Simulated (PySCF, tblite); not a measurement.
Isomers of C7H6F (doublet state). Calculated harmonic vibrations of the isolated species, GFN2-xTB (tblite), most abundant isotopes, no scaling. The method is semi-empirical: single wavenumbers can be off by several per cent or more. One conformer each. Open shells enter through the occupations alone, without spin polarisation, and single modes of such species can be off by tens of per cent.

Electronic energies: B3LYP/pcH-1 single points on the GFN2-xTB geometries (PySCF, gas phase).

| SMILES | electronic energy, lowest = 0 (kcal/mol) |
| --- | --- |
| [CH2]c1cccc(F)c1 | 0.0 |
| C#C[C]1C=CC[C@H]1F | 45.0 |
| FC1=CCC=[C]C=C1 | 53.4 |
| C#C[C@@H]1C[C@]12C[C]2F | 112.1 |

Problem. How do GFN2-xTB zero-point energies change the relative energies?

Solution. 
| SMILES | ZPE (kcal/mol) | of it from modes above 1550 cm⁻¹ | electronic (kcal/mol) | with ZPE, lowest = 0 (kcal/mol) | lowest mode (cm⁻¹) | rings |
| --- | --- | --- | --- | --- | --- | --- |
| [CH2]c1cccc(F)c1 | 64.9 | 29.0 | 0.0 | 0.0 | 176 | 1 |
| C#C[C]1C=CC[C@H]1F | 63.9 | 29.5 | 45.0 | 43.9 | 74 | 1 |
| FC1=CCC=[C]C=C1 | 64.5 | 31.0 | 53.4 | 53.0 | 145 | 1 |
| C#C[C@@H]1C[C@]12C[C]2F | 63.4 | 32.2 | 112.1 | 110.6 | 89 | 2 |

The zero-point energies span 1.5 kcal/mol, from `C#C[C@@H]1C[C@]12C[C]2F` to `[CH2]c1cccc(F)c1`. The order is unchanged.

Problem. And how do the electronic energies of GFN2-xTB itself compare?

Solution. `[CH2]c1cccc(F)c1` 0.0; `C#C[C]1C=CC[C@H]1F` 35.8; `FC1=CCC=[C]C=C1` 44.8; `C#C[C@@H]1C[C@]12C[C]2F` 91.0 kcal/mol, lowest = 0. Against the energies above, taken from the same isomer `[CH2]c1cccc(F)c1`, the largest difference is 21.1 kcal/mol.

Problem. What do entropy and thermal enthalpy add at 298.15 K and 1 bar (rigid rotor, harmonic oscillator, one conformer each)?

Solution. 
```csv
SMILES,point group,symmetry number,S (cal/(mol K)),H − H(0) (kcal/mol),ZPE + H − H(0) − TS (kcal/mol)
[CH2]c1cccc(F)c1,Cs,1,81.8,4.80,45.3
C#C[C]1C=CC[C@H]1F,C1,1,87.1,5.37,43.3
FC1=CCC=[C]C=C1,C1,1,82.8,4.95,44.8
C#C[C@@H]1C[C@]12C[C]2F,C1,1,88.4,5.57,42.7
```

S holds R ln(2S + 1) for the spin.

Wall time of the runs with 14 atoms in the input: PySCF (4 runs), 55 s to 2.1 min each. They ran on one thread of Arm Neoverse V1 or Intel Xeon at 2.5 GHz. Each time covers all that its run computed. The hosts were shared, so the times are rough.
